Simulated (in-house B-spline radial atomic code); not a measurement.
# Ionising At III (At2+) with different functionals

Computed with an all-electron radial atomic-structure program (B-spline basis): scalar-relativistic (spin-free X2C) Hamiltonian, Fermi nucleus of rms radius 5.53912 fm, spin-polarised at highest spin, spherical fractional occupations for the functionals, and exact exchange of hybrids averaged over the configuration. The ionisation energy is the difference of two self-consistent energies, [Xe] 4f14 5d10 6s2 6p3 → [Xe] 4f14 5d10 6s2 6p2, without Breit or QED terms; ε is the level of the shell that loses the electron (its least bound occupied spin orbital). There is no spin-orbit coupling in this Hamiltonian.

```tsv
method	rung	ΔSCF (eV)	-ε(6p) (eV)
PBE0	global hybrid	28.73	25.43
B3LYP	global hybrid	28.60	25.01
TPSSh	global hybrid	28.68	24.68
M06-2X	global hybrid	29.07	26.98
BHandHLYP	global hybrid	28.59	26.45
r2SCAN0	global hybrid	29.06	25.79
B97-1	global hybrid	28.50	25.02
HSE06	range-separated hybrid	28.67	24.97
wB97X	range-separated hybrid	28.30	27.50
CAM-B3LYP	range-separated hybrid	28.61	26.64
LC-wPBE	range-separated hybrid	28.75	28.22
```

Question: Among the functionals, which spreads more, the ΔSCF values or the orbital energies?

Answer: The orbital energies: ΔSCF values span about 0.76 eV and the orbital energies 3.53 eV; here energy differences depend much less on the functional than eigenvalues do.

Question: How do they compare with the NIST value?

Answer: NIST lists 26.58 eV ± 0.05 (semi-empirical, ground level to ground level). Errors run from +1.72 to +2.49 eV. The correlated functionals all miss on the same side by more than they spread, so the cause is common to them (spin-orbit coupling, Breit-QED terms, multiplet and fine-structure energies, or a listed next ion that isn't the cheapest removal here) and closeness doesn't rank the functionals.

Timing: 11 timed runs behind this needed 0.99 to 7.4 s of wall time each (median 1.3 s), on one thread (processor not recorded).
